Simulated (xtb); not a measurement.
xtb input (GFN1-xTB):

```bash
xtb mol.xyz --gfn 1 --sp --chrg 0 --uhf 0
```
mol.xyz:
```
8

C     -1.37308769    -0.06811380     0.02920816
C      0.09606742    -0.07983599     0.33989687
F      0.74318640    -0.99023898    -0.45604089
F      0.64842335     1.14679341     0.07269520
H     -1.80041479    -1.05106094     0.22648490
H     -1.52042358     0.18509716    -1.02061993
H     -1.87675641     0.67054356     0.65243748
H      0.33522867    -0.32587093     1.37717858
```

Output:

```
           -------------------------------------------------
          |                Calculation Setup                |
           -------------------------------------------------

           -------------------------------------------------
          |                 G F N 1 - x T B                 |
           -------------------------------------------------

        Reference                      10.1021/acs.jctc.7b00118
      * Hamiltonian:
        H0-scaling (s, p, d)           1.850000    2.250000    2.000000
        zeta-weighting                 0.000000
      * Dispersion:
        s8                             2.400000
        a1                             0.630000
        a2                             5.000000
        s9                             0.000000
      * Repulsion:
        kExp                           1.500000
        rExp                           1.000000
      * Coulomb:
        alpha                          2.000000
        third order                    atomic
        anisotropic                    false
      * Halogen bond correction:
        rad-scale                      1.300000
        damping                        0.440000

          ...................................................
          :                      SETUP                      :
          :.................................................:
          :  # basis functions                  24          :
          :  # atomic orbitals                  24          :
          :  # shells                           16          :
          :  # electrons                        26          :
          :  # halogen bonds                     0          :
          :  max. iterations                   250          :
          :  Hamiltonian                  GFN1-xTB          :
          :  restarted?                      false          :
          :  GBSA solvation                  false          :
          :  PC potential                    false          :
          :  electronic temp.          300.0000000     K    :
          :  accuracy                    1.0000000          :
          :  -> integral cutoff          0.2500000E+02      :
          :  -> integral neglect         0.1000000E-07      :
          :  -> SCF convergence          0.1000000E-05 Eh   :
          :  -> wf. convergence          0.2000000E-04 e    :
          :  Broyden damping             0.4000000          :
          :  net charge                          0          :
          :  unpaired electrons                  0          :
          ...................................................

 iter      E             dE          RMSdq      gap      omega  full diag
   1    -16.7114553 -0.167115E+02  0.696E+00    8.40       0.0  T
   2    -16.7743307 -0.628754E-01  0.408E+00    9.12       1.0  T
   3    -16.7747682 -0.437489E-03  0.130E+00    9.35       1.0  T
   4    -16.7747856 -0.174174E-04  0.980E-02    9.42       1.0  T
   5    -16.7748068 -0.211654E-04  0.118E-02    9.37       3.0  T
   6    -16.7748075 -0.763182E-06  0.269E-03    9.37      13.2  T
   7    -16.7748076 -0.653897E-07  0.108E-03    9.37      32.8  T
   8    -16.7748076 -0.663333E-08  0.491E-04    9.37      72.0  T
   9    -16.7748076 -0.195699E-08  0.636E-05    9.37     556.3  T
  10    -16.7748076 -0.277218E-10  0.264E-06    9.37   13395.2  T

   *** convergence criteria satisfied after 10 iterations ***

         #    Occupation            Energy/Eh            Energy/eV
      -------------------------------------------------------------
         1        2.0000           -0.8694868             -23.6599
       ...           ...                  ...                  ...
         7        2.0000           -0.5951394             -16.1946
         8        2.0000           -0.5543587             -15.0849
         9        2.0000           -0.5476054             -14.9011
        10        2.0000           -0.5414087             -14.7325
        11        2.0000           -0.5362411             -14.5919
        12        2.0000           -0.5269246             -14.3383
        13        2.0000           -0.4952554             -13.4766 (HOMO)
        14                         -0.1509803              -4.1084 (LUMO)
        15                         -0.1284796              -3.4961
        16                         -0.0913948              -2.4870
        17                         -0.0810510              -2.2055
        18                         -0.0350801              -0.9546
       ...                                ...                  ...
        24                          0.4113797              11.1942
      -------------------------------------------------------------
                  HL-Gap            0.3442750 Eh            9.3682 eV
             Fermi-level           -0.3231179 Eh           -8.7925 eV

 SCC (total)                   0 d,  0 h,  0 min,  0.005 sec
 SCC setup                      ...        0 min,  0.000 sec (  1.338%)
 Dispersion                     ...        0 min,  0.000 sec (  0.634%)
 classical contributions        ...        0 min,  0.000 sec (  0.262%)
 integral evaluation            ...        0 min,  0.001 sec ( 22.282%)
 iterations                     ...        0 min,  0.001 sec ( 27.104%)
 molecular gradient             ...        0 min,  0.002 sec ( 46.188%)
 printout                       ...        0 min,  0.000 sec (  1.927%)

         :::::::::::::::::::::::::::::::::::::::::::::::::::::
         ::                     SUMMARY                     ::
         :::::::::::::::::::::::::::::::::::::::::::::::::::::
         :: total energy             -16.681834342587 Eh    ::
         :: gradient norm              0.026704606529 Eh/a0 ::
         :: HOMO-LUMO gap              9.368199847212 eV    ::
         ::.................................................::
         :: SCC energy               -16.774807598463 Eh    ::
         :: -> electrostatic           0.042660027960 Eh    ::
         :: repulsion energy           0.094450821327 Eh    ::
         :: dispersion energy         -0.001477565450 Eh    ::
         :: halogen bond corr.         0.000000000000 Eh    ::
         :: add. restraining           0.000000000000 Eh    ::
         :: total charge              -0.000000000000 e     ::
         :::::::::::::::::::::::::::::::::::::::::::::::::::::

           -------------------------------------------------
          |                Property Printout                |
           -------------------------------------------------

    * Orbital Energies and Occupations

         #    Occupation            Energy/Eh            Energy/eV
      -------------------------------------------------------------
         1        2.0000           -0.8694868             -23.6599
         2        2.0000           -0.8631316             -23.4870
         3        2.0000           -0.6935186             -18.8716
         4        2.0000           -0.6567649             -17.8715
         5        2.0000           -0.6243364             -16.9891
         6        2.0000           -0.6094497             -16.5840
         7        2.0000           -0.5951394             -16.1946
         8        2.0000           -0.5543587             -15.0849
         9        2.0000           -0.5476054             -14.9011
        10        2.0000           -0.5414087             -14.7325
        11        2.0000           -0.5362411             -14.5919
        12        2.0000           -0.5269246             -14.3383
        13        2.0000           -0.4952554             -13.4766 (HOMO)
        14                         -0.1509803              -4.1084 (LUMO)
        15                         -0.1284796              -3.4961
        16                         -0.0913948              -2.4870
Note: The following floating-point exceptions are signalling: IEEE_DENORMAL
normal termination of xtb
        17                         -0.0810510              -2.2055
        18                         -0.0350801              -0.9546
        19                         -0.0308006              -0.8381
        20                          0.1082345               2.9452
        21                          0.2217749               6.0348
        22                          0.2561124               6.9692
        23                          0.3118940               8.4871
        24                          0.4113797              11.1942
      -------------------------------------------------------------
                  HL-Gap            0.3442750 Eh            9.3682 eV
             Fermi-level           -0.3231179 Eh           -8.7925 eV

  Mulliken/CM5 charges         n(s)   n(p)   n(d)
     1C    -0.11097 -0.25447   1.012  3.099  0.000
     2C     0.43963  0.41598   1.036  2.524  0.000
     3F    -0.27389 -0.29980   1.827  5.447  0.000
     4F    -0.27389 -0.29980   1.827  5.447  0.000
     5H     0.05475  0.10734   0.945  0.000  0.000
     6H     0.06659  0.12011   0.933  0.000  0.000
     7H     0.05475  0.10734   0.945  0.000  0.000
     8H     0.04303  0.10329   0.957  0.000  0.000

Wiberg/Mayer (AO) data.
largest (>0.10) Wiberg bond orders for each atom

 ---------------------------------------------------------------------------
     #   Z sym  total        # sym  WBO       # sym  WBO       # sym  WBO
 ---------------------------------------------------------------------------
     1   6 C    3.991 --     2 C    1.007     5 H    0.981     7 H    0.981
                             6 H    0.980
     2   6 C    3.797 --     1 C    1.007     8 H    0.959     4 F    0.912
                             3 F    0.912
     3   9 F    1.019 --     2 C    0.912
     4   9 F    1.019 --     2 C    0.912
     5   1 H    1.003 --     1 C    0.981
     6   1 H    1.001 --     1 C    0.980
     7   1 H    1.003 --     1 C    0.981
     8   1 H    1.023 --     2 C    0.959
 ---------------------------------------------------------------------------

Topologies differ in total number of bonds
Writing topology from bond orders to xtbtopo.mol

 dipole moment from electron density (au)
     X       Y       Z
  -0.8875  -0.1923   0.6181  total (Debye):    2.792

           -------------------------------------------------
          | TOTAL ENERGY              -16.681834342587 Eh   |
          | GRADIENT NORM               0.026704606529 Eh/α |
          | HOMO-LUMO GAP               9.368199847212 eV   |
           -------------------------------------------------

------------------------------------------------------------------------
------------------------------------------------------------------------
 total:
 SCF:
```
